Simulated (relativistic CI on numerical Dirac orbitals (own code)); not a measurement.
Sensitivity of the levels of Lv⁵⁸⁺ to α and to the nuclear radius

Computed by Dirac-Coulomb-Breit CI, KLI orbitals optimised for each configuration, derivatives by finite differences, unscaled Slater integrals, QED left out (own radial code, finite nucleus).

CI space (outside the closed core [Ar] 3d10 4s2): 4p6 4d10 4f12, 4p6 4d9 4f13, 4p6 4d10 4f11 5s, 4p6 4d8 4f14, 4p6 4d10 4f10 5s2, 4p5 4d10 4f13, 4p6 4d10 4f11 5p, 4p6 4d9 4f11 5s2. Levels of other configurations are missing.

With x = (α/α₀)² − 1 an excitation energy changes as ω = ω₀ + qx; K = 2q/ω₀ is the relative enhancement. Terms are leading LS components, so labels can repeat. The field-shift factor is F = δν/δ⟨r²⟩ for the transition from the lowest level.

Lowest level 4p6 4d10 4f12 3H_6.

| Level | ω₀ (cm⁻¹) | q (cm⁻¹) | K | F (GHz/fm²) |
| --- | --- | --- | --- | --- |
| 4p6 4d10 4f12 3F_4 | 17466 | 239.6 | 0.0274 | 1.31 |
| 4p6 4d10 4f12 1D_2 | 89946 | 4320 | 0.0961 | 10.1 |
| 4p6 4d10 4f12 3P_0 | 208477 | 11940 | 0.115 | 26.5 |
| 4p6 4d10 4f12 3H_5 | 366889 | 342800 | 1.87 | 188 |
| 4p6 4d10 4f12 1G_4 | 390418 | 343900 | 1.76 | 190 |
| 4p6 4d10 4f12 3F_3 | 397230 | 346000 | 1.74 | 192 |
| 4p6 4d10 4f12 3P_2 | 460486 | 347000 | 1.51 | 199 |
| 4p6 4d10 4f12 1I_6 | 471559 | 334600 | 1.42 | 196 |
| 4p6 4d10 4f12 3P_1 | 503531 | 349600 | 1.39 | 204 |
| 4p6 4d10 4f12 3H_4 | 754817 | 687300 | 1.82 | 379 |
| 4p6 4d10 4f12 3F_2 | 815079 | 687400 | 1.69 | 384 |
| 4p6 4d10 4f12 1S_0 | 962398 | 686300 | 1.43 | 400 |
| 4p6 4d10 4f11 5s 5I°_8 | 3884353 | -7.141e+06 | -3.68 | 58700 |

At this charge energies of transitions that change n are usually good to better than 1 %, and those within a shell (Δn = 0) to a few per cent.
